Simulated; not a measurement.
The rutherfordium ion Rf6+, 98 electrons, occupied as [Rn] 5f(5/2: 6, 7/2: 5) 7s1 (not the ground configuration). All-electron calculation, Dirac Kohn-Sham, relativistic LDA (MacDonald-Vosko exchange, VWN5 correlation), spin-unpolarised, spherical densities, finite nucleus; Fermi nuclear charge, rms radius 5.95 fm (estimated from 0.836 A^(1/3) + 0.57 fm). Program: a radial shooting solver on a logarithmic mesh with Libxc functionals.

Spin-orbit splittings of the eigenvalues, e(l+1/2) - e(l-1/2), with zeta = 2 splitting/(2l+1) and mean radii in bohr:

| shell | occ. | splitting (eV) | zeta (eV) | <r> j=l-1/2 | <r> j=l+1/2 |
|---|---|---|---|---|---|
| 2p | 6 | 7061 | 4707 | 0.03687 | 0.04880 |
| 3p | 6 | 1681 | 1120 | 0.1135 | 0.1348 |
| 3d | 10 | 314.7 | 125.9 | 0.1153 | 0.1213 |
| 4p | 6 | 465.1 | 310.1 | 0.2585 | 0.2985 |
| 4d | 10 | ? | ? | 0.2908 | 0.3020 |
| 4f | 14 | 23.16 | 6.616 | 0.2827 | 0.2880 |
| 5p | 6 | 126.3 | 84.18 | 0.5391 | 0.6208 |
| 5d | 10 | 18.81 | 7.525 | 0.6678 | 0.6941 |
| 5f | 11 | 3.411 | 0.9747 | 0.8600 | 0.8791 |
| 6p | 6 | 24.93 | 16.62 | 1.188 | 1.385 |

Estimate the 4d splitting.

Answer. 81.06 eV (zeta = 32.42 eV).

Timing: the run behind this took 0.42 s (wall time) on one thread (processor not recorded).
